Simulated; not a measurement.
Reactions of `F[Si](F)([SiH3])Cl`.

Isolated molecules relaxed with PBE0-D4/def2-TZVP; ΔE leaves out vibrations. CCSD(T)/CBS adds triple-zeta CCSD(T) − MP2 to the extrapolated MP2 energy (def2 sets, frozen cores). This one scheme is used for every species. Double bonds are as drawn, so ΔE can hold a change between cis and trans. DFT in def2-TZVPP. Elements past krypton have def2 core potentials. For Cd, Ge, Se outer-core shells are correlated without core-valence functions, which leaves a few kJ/mol of doubt a bond. Scalar relativity is left out up to krypton. Each species was taken in one conformer, which may not be the lowest.

```json
{"reaction": "`F[Si](F)([SiH3])Cl` + `B/C(C)=C/F` → `B[Si](F)(F)[SiH3]` + `C/C(Cl)=C/F`", "PBE0-D4 (eV)": "2.46", "B2PLYP (eV)": "2.54", "PBE-D4 (eV)": "2.41", "CCSD(T)/CBS(def2) (eV)": "2.51"}
{"reaction": "`F[Si](F)([SiH3])Cl` + `NC1=C[SiH2]1` → `NC1=C[SiH]1[SiH3]` + `F[SiH](F)Cl`", "PBE0-D4 (eV)": "-0.09", "B2PLYP (eV)": "-0.10", "PBE-D4 (eV)": "-0.08", "CCSD(T)/CBS(def2) (eV)": "-0.11"}
{"reaction": "`F[Si](F)([SiH3])Cl` + H₂ → `F[SiH](F)Cl` + SiH₄", "PBE0-D4 (eV)": "-0.17", "B2PLYP (eV)": "-0.35", "PBE-D4 (eV)": "-0.09", "CCSD(T)/CBS(def2) (eV)": "-0.27"}
{"reaction": "`F[Si](F)([SiH3])Cl` + silanol → `F[Si](F)(Cl)O[SiH3]` + SiH₄", "PBE0-D4 (eV)": "-1.27", "B2PLYP (eV)": "-1.47", "PBE-D4 (eV)": "-1.13", "CCSD(T)/CBS(def2) (eV)": "-1.45"}
{"reaction": "`F[Si](F)([SiH3])Cl` + `OB(O[SiH3])O[SiH3]` → `[SiH3]OB(O[SiH3])O[SiH3]` + `F[SiH](F)Cl`", "PBE0-D4 (eV)": "-0.91", "B2PLYP (eV)": "-1.16", "PBE-D4 (eV)": "-0.81", "CCSD(T)/CBS(def2) (eV)": "-1.13"}
{"reaction": "`F[Si](F)([SiH3])Cl` + `[OH][Cd][F]` → `[F][Cd][O][SiH3]` + `F[SiH](F)Cl`", "PBE0-D4 (eV)": "-0.94", "B2PLYP (eV)": "-1.19", "PBE-D4 (eV)": "-0.80", "CCSD(T)/CBS(def2) (eV)": "-1.14"}
{"reaction": "`F[Si](F)([SiH3])Cl` + `C[SeH]` → `C[Se][SiH3]` + `F[SiH](F)Cl`", "PBE0-D4 (eV)": "-0.59", "B2PLYP (eV)": "-0.68", "PBE-D4 (eV)": "-0.54", "CCSD(T)/CBS(def2) (eV)": "-0.70"}
{"reaction": "`F[Si](F)([SiH3])Cl` + BH₃ → `B[Si](F)(F)[SiH3]` + HCl", "PBE0-D4 (eV)": "1.32", "B2PLYP (eV)": "1.42", "PBE-D4 (eV)": "1.26", "CCSD(T)/CBS(def2) (eV)": "1.39"}
{"reaction": "`F[Si](F)([SiH3])Cl` + `[NH2][GeH]([OH])[CH2]Cl` → `N[Si](F)(F)[SiH3]` + `[OH][GeH]([Cl])[CH2]Cl`", "PBE0-D4 (eV)": "-0.35", "B2PLYP (eV)": "-0.35", "PBE-D4 (eV)": "-0.33", "CCSD(T)/CBS(def2) (eV)": "-0.30"}
{"reaction": "`F[Si](F)([SiH3])Cl` + `S[SiH2]Cl` → `F[Si](F)(Cl)S[SiH2]Cl` + SiH₄", "PBE0-D4 (eV)": "-0.63", "B2PLYP (eV)": "-0.63", "PBE-D4 (eV)": "-0.58", "CCSD(T)/CBS(def2) (eV)": "-0.68"}
```

Largest T1 diagnostic: 0.017, for `[OH][Cd][F]`.

Wall-clock times of runs on species here (2 to 16 atoms): PBE-D4/def2-TZVPP single point (24 runs), 0.1 to 6.5 s each on 2 to 4 threads, plus one NVIDIA H100 GPU for 3 of the runs; PBE0-D4/def2-TZVPP single point (24 runs), 0.05 to 8 s each on 2 to 4 threads, plus one NVIDIA H100 GPU for 3 of the runs; CCSD(T)/def2-TZVPP single point (24 runs), 0.1 s to 5.1 min each on 2 to 4 threads, plus one NVIDIA H100 GPU for 5 of the runs; PBE0-D4/def2-TZVP relaxation (24 runs), 0.15 to 61 s each on 2 to 4 threads, plus one NVIDIA H100 GPU for 5 of the runs; PBE0-D4/def2-TZVP vibrational analysis (18 runs), 0.15 s to 4 min each on 2 to 4 threads, plus one NVIDIA H100 GPU for one of the runs. They ran on various AMD EPYC, Arm Neoverse and Intel Xeon processors (where recorded). Some hosts and some GPUs were shared, so the times are rough. The program was a development build.
